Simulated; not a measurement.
Reactions of Cl₃H₃OSi₂ (`[SiH3]O[Si](Cl)(Cl)Cl`).

Computed with an electronic-structure code on PBE0-D4/def2-TZVP structures; ΔE is electronic, products minus reactants. CCSD(T)/CBS adds triple-zeta CCSD(T) − MP2 to the extrapolated MP2 energy (def2 sets, frozen cores). This one scheme is used for every species, atoms too. Double bonds are as drawn, so ΔE can hold a change between cis and trans. No spin–orbit coupling; open shells (•) take unrestricted orbitals. Spin–orbit coupling would lower the free atoms: a little for Cl, O, Si. One conformer a species, not always the lowest.

| reaction | HF/CBS(def2) (kJ/mol) | CCSD(T)/CBS(def2) (kJ/mol) |
| --- | --- | --- |
| `[SiH3]O[Si](Cl)(Cl)Cl` + `CC(O)O` → `CC(O)O[SiH3]` + `O[Si](Cl)(Cl)Cl` | 36 | 29 |
| `[SiH3]O[Si](Cl)(Cl)Cl` + H₂O → `O[Si](Cl)(Cl)O[SiH3]` + HCl | -31 | -15 |
| `[SiH3]O[Si](Cl)(Cl)Cl` + `C#N` → `N#C[Si](Cl)(Cl)Cl` + `O[SiH3]` | 124 | 106 |
| `[SiH3]O[Si](Cl)(Cl)Cl` + `OP[SiH3]` → `OP([SiH3])[SiH3]` + `O[Si](Cl)(Cl)Cl` | 122 | 87 |
| `[SiH3]O[Si](Cl)(Cl)Cl` → 3 Cl• + 3 H• + O• + 2 Si• | 2359 | 3151 |
| `[SiH3]O[Si](Cl)(Cl)Cl` + `N=CCCl` → `N=C([SiH3])CCl` + `O[Si](Cl)(Cl)Cl` | 147 | 118 |
| `[SiH3]O[Si](Cl)(Cl)Cl` + `[SiH3]/C=C\[SiH2]Cl` → `Cl[SiH2]/C=C\[Si](Cl)(Cl)Cl` + `[SiH3]O[SiH3]` | 17 | 13 |
| `[SiH3]O[Si](Cl)(Cl)Cl` + `C=CC(=C)CF` → `C=C([SiH3])CF` + `C=CO[Si](Cl)(Cl)Cl` | 187 | 170 |
| `[SiH3]O[Si](Cl)(Cl)Cl` + `CC(=O)N[SiH2]Cl` → `Cl[SiH2]N[Si](Cl)(Cl)Cl` + `CC(=O)O[SiH3]` | 71 | 59 |
| `[SiH3]O[Si](Cl)(Cl)Cl` + `COB(O)O` → `OB(O)O[Si](Cl)(Cl)Cl` + `CO[SiH3]` | 24 | 22 |

Largest T1 diagnostic: 0.014, for `CC(=O)O[SiH3]`.

Wall times of runs on species here (2 to 13 atoms): PBE0-D4/def2-TZVP relaxation (26 runs), 0.65 s to 2.3 min each on 2 to 4 threads, plus one NVIDIA H100 GPU for 7 of the runs; PBE0-D4/def2-TZVP vibrational analysis (13 runs), 0.8 s to 2.7 min each on 2 to 4 threads. They ran on various AMD EPYC, Arm Neoverse and Intel Xeon processors (where recorded). Some hosts and some GPUs were shared, so the times are rough. The program was a development build.
